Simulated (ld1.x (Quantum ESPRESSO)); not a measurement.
Transferability test, ultrasoft potential for Ce (Z = 58)

ld1.x (Quantum ESPRESSO) 7.5 input, shortened:

```
&input
   title='Ce', zed=58., rel=1, dft='PW91', iswitch=3,
   config='[Xe] 4f1 5d1 6s2 6p0'
 /
 &inputp
   pseudotype=3, tm=.true., lloc=-1, rcloc=3.45,
   nlcc=.true., new_core_ps=.true.,
   which_augfun='PSQ', rmatch_augfun_nc=.true.
 /
8
5S  1  0   2.00   0.00  1.95  2.20  0.0
6S  2  0   2.00   0.00  1.95  2.20  0.0
5P  2  1   6.00   0.00  2.30  2.70  0.0
6P  3  1   0.00   0.00  2.30  2.70  0.0
5D  3  2   1.00   0.00  3.10  3.70  0.0
5D  3  2   0.00   1.05  3.10  3.70  0.0
4F  4  3   1.00   0.00  1.30  1.65  0.0
4F  4  3   0.00   0.25  1.30  1.65  0.0
 &test
   configts(1)='4f1 5s2 5p6 5d1 6s2 6p0'
 /
```

Energies are relative to the spin-unpolarised reference configuration 4f1 5s2 5p6 5d1 6s2 6p0; without spin polarisation the order of configurations can differ from experiment. Not all tests gave a result: test run stopped at test 6 of 7 (negative rho). The frozen-core shift is the all-electron ΔE with the core orbitals held at their reference shape minus the fully relaxed ΔE.

| valence configuration | charge | ΔE all-electron (eV) | error AE − PS (meV) | frozen-core shift (meV) |
| --- | --- | --- | --- | --- |
| 4f1 5s2 5p6 5d1 6s1 6p0 | +1 | 6.112 | -2.2 | +1.1 |
| 4f1 5s2 5p6 5d1 6s0 6p0 | +2 | 17.219 | -10 | +2.9 |
| 4f1 5s2 5p6 5d0 6s0 6p0 | +3 | 36.469 | +5.0 | +3.6 |
| 4f1 5s2 5p6 5d2 6s0 6p0 | +1 | 6.267 | -11 | +3.6 |
| 4f1 5s2 5p6 5d0 6s2 6p0 | +1 | 6.448 | +4.4 | -1.2 |

Levels in the configuration 4f1 5s2 5p6 5d1 6s1 6p0:

| level | all-electron (eV) | pseudo (eV) |
| --- | --- | --- |
| 4f | -11.363 | -11.385 |
| 5s | -46.561 | -46.558 |
| 5p | -29.162 | -29.160 |
| 5d | -8.606 | -8.603 |
| 6s | -8.528 | -8.530 |

A variational frozen-core shift is positive and of second order in the change. This column holds negative values, so the frozen-core run of ld1.x carries numerical noise or an error of first order here, and the column gives no more than the rough size of the effect.

Timing: the run behind this took 3.6 s of wall time on one thread (processor not recorded).
